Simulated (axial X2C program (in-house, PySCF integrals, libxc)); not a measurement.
## Worked dissociation energy of FeBk: PBE0, spin-free

Calculated with an in-house relativistic program for diatomic molecules. Spin-free means the one-electron spin-free X2C Hamiltonian. Basis: Bk dyall-v3z [15s17p11d8f4g], Fe dyall-v3z [9s10p6d3f2g] (cores contracted in-house); Gaussian nuclei, density fitting, unrestricted open shells. Masses: Bk 247.070 u, Fe 55.935 u.

Molecular state: M_S = 9/2, Λ = 3 (beyond evenly filled blocks: 2 × σα, π+α, π-α, 2 × δ+α, 2 × δ-α, φ+α, φ+β, φ-α).

```
E(Bk) (2M_S = 5, M_L = 2) : -32088.243296 hartree
E(Fe) (2M_S = 4, M_L = 0) : -1272.422889 hartree
E(FeBk) at Re             : -33360.677740 hartree
ωe                        : 126.6 cm⁻¹
ωexe                      : 0.447 cm⁻¹
```

(1) Work out De and D0.

One determinant describes the state; a PBE0 search over occupations chose it and may have missed a lower one. Dissociation energies refer to the lowest single-determinant-based atoms at the same level and basis. PBE0 can misorder states that lie within some tenths of an eV, so this need not be the ground state of the molecule. The nearest other spin-free determinant of the search, M_S = 7/2, Λ = 3, lies 0.44 eV up at the distance of the search. Without a current term, density functionals place determinants with orbital angular momentum somewhat too high. The atomic limit has a lower orbital projection than the molecule and lies lower at mean-field level, so De may be about a tenth of an eV too small. The determinant is spin-polarised beyond a pure state at some levels (its spin-free form has ⟨S²⟩ too high), which makes Re and μ there less reliable.

Each atomic determinant is the lowest at this level and need not be a pure term. Totals compare only within one Hamiltonian and basis.

Results:

(1) De = -32088.243296 + (-1272.422889) − (-33360.677740) = 0.01155 hartree = 0.314 eV. The zero-point energy is ωe/2 − ωexe/4 = 63 cm⁻¹ = 0.008 eV, so D0 = 0.307 eV.

Cost: the calculation behind this (2 atoms in its input) took 55 s of wall time on one thread of Arm Neoverse N1. The host was shared with other jobs.
